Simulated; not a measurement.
Problem. Coulomb parameter of the 3d shell of the scandium ion Sc+ in the model configuration [Ar] 3d1 4s1, as a second difference U = [E(n + 1) + E(n - 1) - 2 E(n)] / (1)^2 with all orbitals relaxed. "Bare": the charge of the atom changes with n. "Screened": the 4s shell takes up the change at fixed total charge, which measures U(3d,3d) + U(4s,4s) - 2 U(3d,4s). Method: Dirac Kohn-Sham, PBE, spin-unpolarised, spherical densities, point nucleus; open shells are shared between the two j in proportion to 2j + 1; computed with a radial shooting solver on a logarithmic mesh with Libxc functionals. Estimate both.

Solution. U(bare) = 10.867 eV, U(screened by 4s) = 2.165 eV.

Time and hardware: 5 timed runs behind this needed 0.11 to 0.15 s of wall time each (median 0.14 s), on one thread (processor not recorded).
